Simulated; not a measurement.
The gradient vanishes at this geometry of [W(O)3]+.

```xyz
4

W     -0.1362    -0.2409    -0.1667
O      1.6274    -0.2891    -0.6083
O     -0.4689    -0.7323     1.4540
O     -1.0221     1.2622    -0.6790
```
Charge +1, spin multiplicity 4.

Question: Is this stationary point a minimum or a saddle point for PBE/def2-TZVP with def2 ECPs, unrestricted? Give the evidence from the Hessian.

Answer: Minimum. Modes (cm⁻¹): 126, 168, 186, 523, 598, 898. At this level the state lies 59.5 kcal/mol above the end found at multiplicity 2. At this point <S²> = 3.76. Spin–orbit coupling is left out, which matters for heavy atoms.
